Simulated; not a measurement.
Two structures of CH$_{6}$ClMgN, singlet, reached by relaxing down either side of one saddle point (PBE0-D4/def2-TZVP). Energies are electronic, without zero-point energy. Program: an electronic-structure code. Basis: def2-TZVPP and def2-QZVPP. Cores are frozen in the correlated methods. The outer core shell of Li, Na, Mg and K is correlated. The def2 sets are not built for correlating such inner shells, so the correlated values are less sure here. Extrapolation: Hartree–Fock as exp(−7.88 √X), correlation as X^−2.97. First:

Mg1  (-1.247, 0.927, -0.472)
N2  (0.437, 0.178, -0.863)
C3  (1.308, -0.684, -0.096)
Cl4  (-3.177, 1.966, -0.393)
H5  (-1.083, -0.147, 1.545)
H6  (-1.755, 0.189, 1.619)
H7  (0.867, 0.376, -1.756)
H8  (0.866, -0.920, 0.880)
H9  (2.287, -0.232, 0.118)
H10  (1.497, -1.652, -0.583)
(Å)

Second:

```csv
atom,x (Å),y (Å),z (Å)
Mg1,-1.6484,0.6639,0.4404
N2,0.4899,0.5364,0.0848
C3,0.8843,-0.8519,-0.2069
Cl4,-2.3086,0.4468,-1.6883
H5,1.0514,0.9070,0.8443
H6,-2.0531,0.8239,2.0949
H7,0.6767,1.1118,-0.7311
H8,0.6890,-1.4740,0.6679
H9,1.9405,-0.9452,-0.4701
H10,0.2783,-1.2188,-1.0359
```

Problem. Which bonds change from the first to the second?

Solution. CH₄ClMgN ([CH3][NH][Mg][Cl]) + H₂ → CH₅N ([CH3][NH2]) + MgHCl ([MgH][Cl]) (still joined by a long Mg–N bond); bonds formed: Mg1–H6, N2–H5; bonds broken: H5–H6; bonds weakened to dative contacts: Mg1–N2.

Problem. Give the saddle point's structure and its height above each. (Judge from chemistry; the value comes from the calculation.)

Solution. Computed: 13.05 kcal/mol above the first and 29.50 kcal/mol above the second (CCSD(T) at an estimated basis limit (MP2 extrapolated from triple and quadruple zeta, plus CCSD(T) − MP2 in triple zeta)).
```xyz
10
angstrom
Mg -1.5422 0.6673 -0.2084
N 0.4262 0.4310 -0.2153
C 1.0595 -0.8769 -0.1749
Cl -3.5351 0.8068 -1.1061
H -0.1949 0.7446 1.0869
H -0.9553 0.8544 1.6440
H 1.0714 1.1214 -0.5794
H 0.4475 -1.5649 0.4227
H 2.0488 -0.8483 0.2947
H 1.1741 -1.3353 -1.1643
```

T1 diagnostic: at most 0.010.

Labels in which every atom is bracketed show which atoms are joined, not bond orders.

For scale, one of the runs: CCSD(T)/def2-TZVPP, 220 basis functions, launched by `dft run in.yaml --threads 4 --pin off --events-out ev --progress --plain --max-ram 9574MiB`. Time: 100 s of wall clock on 4 CPU threads of an Arm Neoverse V1; the host was shared. Peak host memory: 3.6 GiB.
